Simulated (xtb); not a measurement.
CrFO2, charge +2, doublet, at a GFN2-xTB geometry of the parent state (such geometries of metal compounds can be far from the true shape) (the multiplicity is a formal guess).

xtb was given this input:
```
$ xtb mol.xyz --gfn 1 --chrg 2 --uhf 1 --json

# file mol.xyz
4

Cr     0.02076939    -0.01910847     0.01855706
O      1.47023574    -0.30501994    -0.40978795
O     -0.42309097    -0.65838513     1.34539195
F     -0.98618039     0.90731598    -0.88113348
```

### Question
What does this run give for the partial charges in atom order, total energy?

### Answer

| Property | Result |
|---|---|
| partial charges in atom order | Cr1 1.16, O2 0.29, O3 0.29, F4 0.27 |
| total energy | -14.4688 Eh |
